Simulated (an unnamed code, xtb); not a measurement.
# BFH3InSi: which of two structures lies lower

Structure I is a singlet given by its coordinates and structure II is `FB[SiH2][In]`, a singlet. Both are isolated molecules in the gas phase, relaxed with PBE0-D3(BJ)/def2-SVP; the shapes shown needn't be the lowest conformers.

I (Å):

```csv
atom,x (Å),y (Å),z (Å)
B,-0.3100,0.3169,-0.8427
F,-2.9230,-1.0760,-1.5656
In,-3.0371,2.2093,-3.3436
Si,-2.1298,0.3569,-1.3982
H,0.1508,1.4422,-0.8423
H,0.2870,-0.6227,-0.3762
H,-0.5751,0.0996,-2.1599
```

Close contacts (Å): B1–Si4 1.90, F2–Si4 1.65, In3–Si4 2.84, B1–H5 1.22, B1–H6 1.21, B1–H7 1.36, Si4–H7 1.75.

II (Å):

```xyz
7

B    -2.4065    0.6138   -1.0802
F    -3.1781    1.5074   -1.6956
In    1.4445    1.7025   -1.1059
Si   -0.6607    0.0262   -1.8535
H    -2.7711    0.2747    0.0313
H    -0.3131   -1.3544   -1.3674
H    -0.6603   -0.0025   -3.3584
```

Problem. Which of the two would you expect CCSD(T)/def2-SVP + ΔMP2/def2-TZVPP electronic energies to favour?

Solution. Structure II; the calculation gives E(II) − E(I) = −0.245 eV.

Level by level:

```tsv
level	geometry	E(II) − E(I) (eV)	departure from the last row (eV)	job, with rough time for the two
PBE0-D3(BJ)/def2-SVP	PBE0-D3(BJ)/def2-SVP	−0.476	−0.232	optimisation, 2.5 min
HF/def2-SVP	PBE0-D3(BJ)/def2-SVP	−0.878	−0.633	part of the CCSD(T) run
MP2/def2-SVP	PBE0-D3(BJ)/def2-SVP	−0.512	−0.267	part of the CCSD(T) run
CCSD(T)/def2-SVP	PBE0-D3(BJ)/def2-SVP	−0.564	−0.319	single point
CCSD(T)/def2-SVP + ΔMP2/def2-TZVPP	PBE0-D3(BJ)/def2-SVP	−0.245		single point, 36 s
```

The levels shown agree on the order. The largest departure from CCSD(T)/def2-SVP + ΔMP2/def2-TZVPP is that of HF/def2-SVP, 0.633 eV. Levels run at GFN2-xTB geometries aren't shown. The last row adds to CCSD(T) the change of the MP2 difference between the two basis sets, here +0.319 eV, a large step that makes the value less sure.

With harmonic frequencies from PBE0-D3(BJ)/def2-SVP (ideal gas, rigid rotor, one conformer each, 298.15 K, 1 atm): on the last row, ΔE + ΔZPE = −0.269 eV. A mode under 50 cm⁻¹ makes harmonic enthalpies and free energies unreliable, so none is given.

The correlated steps freeze 11 core orbitals; the filled d shell of In is correlated, in a basis made for valence electrons. Atoms past krypton carry core potentials in the def2 sets and no spin–orbit term is included. Codes used: unnamed code; the last row on 1 thread of Arm Neoverse V2 on a shared host.

Run times: wall time, on one thread of Arm Neoverse V2. The machines were shared, so the times are rough. The unnamed code was a development build.
